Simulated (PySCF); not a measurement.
## Excitation energy of Rn by level of theory

Rn [Rn] (1S) → Rn [Xe] 4f14 5d10 6s2 6p5 7s1 (3P), as a difference of total energies. Computed with PySCF 2.14 in aug-cc-pwCVTZ-DK3, with the spin-free X2C one-electron Hamiltonian (Gaussian nucleus). Correlated levels: valence: [Xe] 4f14 5d10 frozen. The calculations carry no spin-orbit coupling.

```
           method  excitation energy (cm⁻¹)
              UHF                     61055
    MP2 (valence)                     63697
SCS-MP2 (valence)                     64182
   CCSD (valence)                     63126
CCSD(T) (valence)                     63118
```

A first-order spin-orbit estimate (lowest level to lowest level, LS coupling) adds -1.077 eV.

The promoted electron is Rydberg-like, and one or two diffuse shells describe it only roughly, which tends to raise the upper state.
